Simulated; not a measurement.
The numbers below are computed, except where a source is named.
Mo3+, configuration [Kr] 4d3 (the NIST ground configuration).

Level of theory: Dirac Kohn-Sham, Wu-Cohen GGA, spin-unpolarised, spherical densities, finite nucleus; open shells are shared between the two j in proportion to 2j + 1; Fermi nuclear charge, rms radius 4.4091 fm (a radial shooting solver on a logarithmic mesh with Libxc functionals).

Energy parts (hartree):
| part | energy |
|---|---|
| total | -4046.71585 |
| kinetic | 4196.09834 |
| electron-nucleus | -9731.98835 |
| Hartree | 1611.29439 |
| exchange-correlation | -122.12023 |

Orbitals (lengths in bohr, moments of r in powers of bohr; r(max) is where P^2 peaks):
1s1/2: occ. 2; eigenvalue (hartree) -729.1790; r(max) 0.02288; small-component weight 2.35e-02
2s1/2: occ. 2; eigenvalue (hartree) -104.0041; r(max) 0.1297; small-component weight 4.81e-03
2p1/2: occ. 2; eigenvalue (hartree) -95.80040; r(max) 0.1009; small-component weight 4.82e-03
2p3/2: occ. 4; eigenvalue (hartree) -91.88391; r(max) 0.1047; small-component weight 4.66e-03
3s1/2: occ. 2; eigenvalue (hartree) -18.69375; r(max) 0.3838; small-component weight 1.28e-03
3p1/2: occ. 2; eigenvalue (hartree) -15.57026; r(max) 0.3710; small-component weight 1.23e-03
3p3/2: occ. 4; eigenvalue (hartree) -14.92513; r(max) 0.3803; small-component weight 1.19e-03
3d3/2: occ. 4; eigenvalue (hartree) -9.39515; r(max) 0.3208; small-component weight 1.07e-03
3d5/2: occ. 6; eigenvalue (hartree) -9.27297; r(max) 0.3235; small-component weight 1.06e-03
4s1/2: occ. 2; eigenvalue (hartree) -3.53673; r(max) 0.9857; small-component weight 2.95e-04
4p1/2: occ. 2; eigenvalue (hartree) -2.63717; r(max) 1.048; small-component weight 2.51e-04
4p3/2: occ. 4; eigenvalue (hartree) -2.54163; r(max) 1.072; small-component weight 2.41e-04
4d3/2: occ. 1.2; eigenvalue (hartree) -1.21476; r(max) 1.305; small-component weight 1.44e-04
4d5/2: occ. 1.8; eigenvalue (hartree) -1.20413; r(max) 1.315; small-component weight 1.42e-04

The highest occupied level is 4d5/2 at -32.766 eV. Summed over all electrons, <r^2> = 25.83 bohr^2, which gives a Langevin (diamagnetic) susceptibility term of -20.5 x 10^-6 cm^3/mol. For comparison, the ionisation energy in NIST's Atomic Spectra Database is 40.3 eV (semi-empirical). In exact Kohn-Sham theory the highest level is minus the ionisation energy, but local and semilocal functionals leave it too shallow, through self-interaction and a potential that decays too fast; potentials with the right tail come closer.

Beside tabulated values, note that spin-unpolarised runs miss the spin-polarisation part of the exchange energy of open shells.

Time and hardware: the calculation behind this took 0.11 s (wall time) on one thread (processor not recorded).
